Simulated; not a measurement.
Reaction (cleavage of the Ga–P bond): `S[PH][GaH2]` + `[SiH3]CS` → `[SiH3]C[S][GaH2]` + `PS`

Computed with an electronic-structure code on PBE0-D4/def2-TZVP structures; ΔE is electronic, products minus reactants. CCSD(T)/CBS adds triple-zeta CCSD(T) − MP2 to the extrapolated MP2 energy (def2 sets, frozen cores). This one scheme is used for every species. DFT in def2-TZVPP. HSE06 is defined as in plane-wave codes. For Ga outer-core shells are correlated without core-valence functions, which leaves a few kJ/mol of doubt a bond. Scalar relativity is left out up to krypton. One conformer a species, not always the lowest. Close contacts that the SMILES don't draw, and that count in the energies: Ga···S 2.53 Å in `S[PH][GaH2]`.

CCSD(T)/CBS gives -0.40 eV.

**Question.** Another level gave -0.42 eV. Which?
A. HF/def2-TZVPP
B. ωB97M-V/def2-TZVPP
C. BLYP-D4/def2-TZVPP
D. HSE06/def2-TZVPP

**Answer.** B. ωB97M-V -0.42, HSE06 -0.37, BLYP-D4 -0.46, HF/def2-TZVPP -0.66 eV.

Largest T1 diagnostic among the species: 0.014.

From BLYP to BHLYP (50 % exact exchange), in def2-TZVPP and without D4, ΔE moves by −0.06 eV. Leaving LDA and LC-ωPBE aside and taking each functional with its dispersion term where it has one, the values, not all of them listed here, spread over 0.18 eV, from BHLYP-D4 to PBE-D4. LDA lies +0.09 eV from PBE without D4.

CCSD(T)/CBS has its own doubt, a few kJ/mol and more with outer-core shells, so smaller differences from it don't rank the levels.

Wall times of runs on species here (5 to 11 atoms): BLYP-D4/def2-TZVPP single point (4 runs), 0.85 to 3.5 s each; PBE0-D4/def2-TZVPP single point (4 runs), 1.1 to 6 s each; wB97M-V/def2-TZVPP single point (4 runs), 4.4 to 19 s each; PBE0-D4/def2-TZVP vibrational analysis (3 runs), 20 to 99 s each. They ran on 2 threads of various AMD EPYC and Arm Neoverse processors. The hosts were shared, so the times are rough. The program was a development build.
